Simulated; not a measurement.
A set of 12 reactions (isomerisation), with CCSD(T)/CBS values in kJ/mol:

```tsv
reaction	ΔE
`B/C=C/O[SiH3]` → `CC1[SiH2]B1O`	-4.1
`C[SiH2][Se][Se]C` → `C[Si](C)([SeH])[SeH]`	-107.2
`C1OCS1` → `O=CCS`	-90.1
`B/C=C/O[SiH3]` → `CC1([SiH3])BO1`	22.7
`C#CC(=N)S` → `c1cscn1`	-201.9
`CC=C([SiH3])[SiH3]` → `C[SiH2]/C=C/[SiH3]`	-26.8
`O=C[SiH2]CS` → `CC(=S)[SiH2]O`	-156.2
`CO[SiH](O)O` → `O[SiH2]C(O)O`	299.2
`CO[SiH](F)O[SiH2]F` → `O[SiH](O)C[SiH](F)F`	9.4
`CC(S)BO` → `CSB(C)O`	-115.5
`CO[SiH](O)O` → `OC(O)O[SiH3]`	308.0
`N=CC(N)=O` → `C=NC(=N)O`	70.1
```

Gas-phase electronic energies from the program, PBE0-D4/def2-TZVP geometries. CCSD(T)/CBS is the MP2 limit (def2-TZVPP, def2-QZVPP) plus CCSD(T) − MP2 in def2-TZVPP, frozen cores. Double bonds are as drawn, so ΔE can hold a change between cis and trans. Functionals use def2-TZVPP. For Se outer-core shells are correlated without core-valence functions, which leaves a few kJ/mol of doubt a bond. Scalar relativity is left out up to krypton. One conformer a species, not always the lowest.

(1) Give the mean, mean absolute and largest difference (level minus CCSD(T)/CBS, kJ/mol) for: PBE-D4, r2SCAN-D4, PBE0-D4, ωB97X-V, ωB97M-V, PBE, r2SCAN, PBE0, MP2/def2-TZVPP, CCSD/def2-TZVPP, HF/def2-QZVPP, MP2/def2-QZVPP, MP2/CBS(def2), CCSD/CBS(def2). (Best estimate.)

The largest T1 diagnostic in the set is 0.015, for `CC(=S)[SiH2]O` (customary mark 0.02).

CCSD(T)/CBS is a level of theory with its own doubt, and the functionals carry their triple-zeta basis error, so these figures describe this set and don't rank the functionals.

Answers

(1) Computed: 
```csv
level,mean,mean absolute,largest
PBE-D4,-8.3,14.4,-30.4
r2SCAN-D4,-4.5,6.3,-17.8
PBE0-D4,-6.6,11.5,-26.2
ωB97X-V,-1.2,7.6,19.0
ωB97M-V,-1.4,4.0,10.7
PBE,-7.8,13.6,-29.7
r2SCAN,-4.5,6.1,-17.6
PBE0,-6.2,10.8,-24.7
MP2/def2-TZVPP,-1.7,4.6,-15.7
CCSD/def2-TZVPP,2.8,4.0,8.5
HF/def2-QZVPP,18.5,21.2,66.6
MP2/def2-QZVPP,-1.4,5.8,-16.6
MP2/CBS(def2),-1.9,6.8,-17.3
CCSD/CBS(def2),2.6,3.1,6.7
```

Wall times of runs on species here (8 to 15 atoms): PBE-D4/def2-TZVPP single point (22 runs), 1 to 6.5 s each on 2 to 4 threads, plus one NVIDIA H100 GPU for 4 of the runs; PBE0-D4/def2-TZVP vibrational analysis (11 runs), 35 s to 3.2 min each on 2 to 4 threads, plus one NVIDIA H100 GPU for one of the runs. They ran on various AMD EPYC, Arm Neoverse and Intel Xeon processors (where recorded). Some hosts and some GPUs were shared with other jobs. The program was a development build.
